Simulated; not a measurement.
The numbers below are computed, except where a source is named.
C2+, configuration [He] 2s2. Level of theory: non-relativistic Kohn-Sham, PBE, spin-polarised, spherical densities, point nucleus (a radial shooting solver on a logarithmic mesh with Libxc functionals).

Local quantities along the radius. ELF = 1/(1 + alpha^2) is the electron localisation function; alpha = (tau - tau_W)/tau_unif compares the Pauli kinetic energy density with that of the uniform gas (summed over spins); r v_xc is r times the local exchange-correlation potential of spin up (hartree bohr).

| r (bohr) | ELF | alpha | r v_xc |
|---|---|---|---|
| 0.01134 | 1.000 | 2.638e-06 | -0.08513 |
| 0.01385 | 1.000 | 4.077e-06 | -0.09684 |
| 0.01692 | 1.000 | 6.350e-06 | -0.1108 |
| 0.02067 | 1.000 | 9.988e-06 | -0.1274 |
| 0.02525 | 1.000 | 0.00001589 | -0.1470 |
| 0.03108 | 1.000 | 0.00002616 | -0.1710 |
| 0.03796 | 1.000 | 0.00004301 | -0.1977 |
| 0.04637 | 1.000 | 0.00007226 | -0.2283 |
| 0.05664 | 1.000 | 0.0001246 | -0.2627 |
| 0.06917 | 1.000 | 0.0002220 | -0.3006 |
| 0.08517 | 1.000 | 0.0004219 | -0.3430 |
| 0.104 | 1.000 | 0.0008219 | -0.3850 |
| 0.1271 | 1.000 | 0.001699 | -0.4259 |
| 0.1552 | 1.000 | 0.003778 | -0.4626 |
| 0.1895 | 1.000 | 0.009189 | -0.4905 |
| 0.2315 | 0.999 | 0.02496 | -0.5041 |
| 0.285 | 0.993 | 0.08128 | -0.4976 |
| 0.3482 | 0.920 | 0.2945 | -0.4721 |
| 0.4252 | 0.416 | 1.186 | -0.4459 |
| 0.5194 | 0.059 | 4.010 | -0.4410 |
| 0.6344 | 0.033 | 5.455 | -0.3160 |
| 0.7748 | 0.199 | 2.007 | -0.4502 |
| 0.954 | 0.884 | 0.3615 | -0.5750 |
| 1.165 | 0.996 | 0.06066 | -0.6388 |
| 1.423 | 1.000 | 0.009726 | -0.6272 |
| 1.738 | 1.000 | 0.001424 | -0.5508 |
| 2.123 | 1.000 | 0.0001757 | -0.4679 |
| 2.593 | 1.000 | 0.00001667 | -0.4230 |
| 3.193 | 1.000 | 1.000e-06 | -0.3361 |
| 3.9 | 1.000 | 4.333e-08 | -0.2058 |
| 4.763 | 1.000 | 1.092e-09 | -0.09825 |

On this mesh the ELF has minima near r = 0.58 bohr, which separate the shells.

Time and hardware: the calculation behind this took 0.09 s (wall time) on one thread of Arm Neoverse N1. The host was shared with other jobs.
